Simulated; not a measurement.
A first, cheap relaxation of C2H9AlGe, SMILES `[CH3][AlH][GeH2][CH3]`.

```yaml
crystal:
  periodic: [false, false, false]
  atoms:
    - {symbol: C, position_ang: [-1.902400, 1.149100, 0.211400]}
    - {symbol: Al, position_ang: [-1.360300, -0.479600, -0.704500]}
    - {symbol: Ge, position_ang: [0.928900, -1.195900, -0.500900]}
    - {symbol: C, position_ang: [1.984800, 0.098100, 0.617300]}
    - {symbol: H, position_ang: [-3.025300, 1.357400, -0.024500]}
    - {symbol: H, position_ang: [-1.793300, 1.112500, 1.292100]}
    - {symbol: H, position_ang: [-1.331900, 2.052200, -0.180300]}
    - {symbol: H, position_ang: [-2.352300, -1.320500, -1.569800]}
    - {symbol: H, position_ang: [1.625700, -1.244000, -1.845700]}
    - {symbol: H, position_ang: [1.015900, -2.594000, 0.203700]}
    - {symbol: H, position_ang: [1.423500, 0.135000, 1.642400]}
    - {symbol: H, position_ang: [1.887200, 1.096000, 0.160600]}
    - {symbol: H, position_ang: [2.919800, -0.201000, 0.713000]}
basis:
  gaussian: {orbitals: def2-SVP}
hamiltonian: {xc: pbe, dispersion: d4}
relax: {f_tol: 0.03, max_steps: 200}
```

```sh
$ dft run in.yaml --threads 4 --pin off --events-out ev --progress --plain --max-ram 10444MiB
```

Shortened log:

```
Functional definition: PBE
mean field -65308.85316514 eV, -2400.0560858882 hartree, gradient 4.7e-5 eV, S^2 0.000000; 0 other end points of the search recorded, 0 dependent functions left out
relax step   1: F+E_penalty+E_count = -65309.09551370 eV  Δ(F+E_penalty+E_count) = +0.000e0 eV  max|allowed force component| = 6.600e0 eV/Å  Δτ_max = 0.0000 Å  (27 SCF iters, accepted)
mean field -65309.34937790 eV, -2400.0743213708 hartree, gradient 2.1e-5 eV, S^2 0.000000; 0 other end points of the search recorded, 0 dependent functions left out
relax step   2: F+E_penalty+E_count = -65309.58508060 eV  Δ(F+E_penalty+E_count) = -4.896e-1 eV  max|allowed force component| = 1.657e0 eV/Å  Δτ_max = 0.1288 Å  (26 SCF iters, accepted)
mean field -65309.39580817 eV, -2400.0760276517 hartree, gradient 1.9e-5 eV, S^2 0.000000; 0 other end points of the search recorded, 0 dependent functions left out
relax step   3: F+E_penalty+E_count = -65309.63153403 eV  Δ(F+E_penalty+E_count) = -4.645e-2 eV  max|allowed force component| = 6.619e-2 eV/Å  Δτ_max = 0.0609 Å  (26 SCF iters, accepted)
mean field -65309.39774539 eV, -2400.0760988434 hartree, gradient 1.8e-5 eV, S^2 0.000000; 0 other end points of the search recorded, 0 dependent functions left out
relax step   4: F+E_penalty+E_count = -65309.63306756 eV  Δ(F+E_penalty+E_count) = -1.534e-3 eV  max|allowed force component| = 5.777e-2 eV/Å  Δτ_max = 0.0274 Å  (28 SCF iters, accepted)
mean field -65309.39908525 eV, -2400.0761480823 hartree, gradient 1.8e-5 eV, S^2 0.000000; 0 other end points of the search recorded, 0 dependent functions left out
relax step   5: F+E_penalty+E_count = -65309.63377224 eV  Δ(F+E_penalty+E_count) = -7.047e-4 eV  max|allowed force component| = 1.335e-2 eV/Å  Δτ_max = 0.0259 Å  (29 SCF iters, accepted)
mean field -65309.39908525 eV, -2400.0761480823 hartree, gradient 1.8e-5 eV, S^2 0.000000; 1 other end points of the search recorded, 0 dependent functions left out
Total energy: -65309.63381645 eV, -2400.0847742949 hartree
Atom 0 at    -2.033333     1.179838     0.167593 Å, force     0.002686     0.009147     0.002838 eV/Å
Atom 1 at    -1.428562    -0.466219    -0.732117 Å, force     0.000538     0.005066     0.012085 eV/Å
Atom 2 at     0.944636    -1.165592    -0.464535 Å, force     0.004120     0.004505    -0.002732 eV/Å
Atom 3 at     2.013117     0.083953     0.649008 Å, force    -0.002267     0.000664     0.005611 eV/Å
Atom 4 at    -3.106054     1.410346     0.009122 Å, force    -0.005667     0.005613     0.001191 eV/Å
Atom 5 at    -1.853558     1.116982     1.263904 Å, force    -0.006052    -0.008951    -0.013351 eV/Å
Atom 6 at    -1.439819     2.053871    -0.182328 Å, force    -0.010613    -0.011159    -0.004052 eV/Å
Atom 7 at    -2.438545    -1.346887    -1.622657 Å, force     0.002260     0.012170     0.007123 eV/Å
Atom 8 at     1.658516    -1.301294    -1.847881 Å, force     0.010009    -0.000727    -0.005121 eV/Å
Atom 9 at     1.051401    -2.587236     0.175652 Å, force     0.006718    -0.003894     0.005956 eV/Å
Atom 10 at     1.579298     0.156017     1.665793 Å, force     0.003147     0.000234    -0.006161 eV/Å
Atom 11 at     2.012351     1.095731     0.197852 Å, force     0.000135    -0.007901     0.001295 eV/Å
Atom 12 at     3.060852    -0.264212     0.735394 Å, force    -0.005014    -0.004766    -0.004682 eV/Å
Dipole moment:    -0.059089     0.247725     0.142070 e Å
```

It took 8.5 s on 4 threads of an Arm Neoverse V1 on a shared host, with 0.18 GiB of host memory at the peak.
